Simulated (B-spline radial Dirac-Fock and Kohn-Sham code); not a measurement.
## Form factor and incoherent scattering function of Os⁴⁺

System: the Os⁴⁺ ion, configuration 1s2 2s2 2p6 3s2 3p6 3d10 4s2 4p6 4d10 4f14 5s2 5p6 5d4, inside a Watson sphere of charge -4 and radius 1.8 Å (a model of the Madelung potential; inside it an electron's potential energy is raised by 32.0 eV).

Method: Dirac-Fock orbitals of the configuration average with a finite nucleus. Computed with a radial atomic solver. f₀ is the Fourier transform of the spherical electron density, S the Waller-Hartree incoherent function, and s = sin θ/λ.

```
s (Å⁻¹)      f₀       S
      0  72.000   0.000
   0.05  71.406   0.603
    0.1  69.712   2.217
   0.15  67.152   4.409
    0.2  64.029   6.786
   0.25  60.631   9.136
    0.3  57.188  11.399
   0.35  53.855  13.580
    0.4  50.713  15.684
   0.45  47.797  17.707
    0.5  45.108  19.633
    0.6  40.341  23.138
    0.7  36.235  26.173
    0.8  32.646  28.835
    0.9  29.490  31.244
      1  26.728  33.472
    1.1  24.341  35.558
    1.2  22.311  37.519
    1.4  19.191  41.131
    1.6  17.036  44.379
    1.8  15.482  47.254
      2  14.237  49.735
    2.5  11.540  54.403
      3   9.139  57.587
    3.5   7.287  59.953
      4   6.057  61.817
      5   4.785  64.561
      6   4.039  66.446
```

f₀ starts at the number of electrons, 72, and has fallen to half at s ≈ 0.71 Å⁻¹. The sum of ⟨r²⟩ over the electrons is 32.67 bohr².
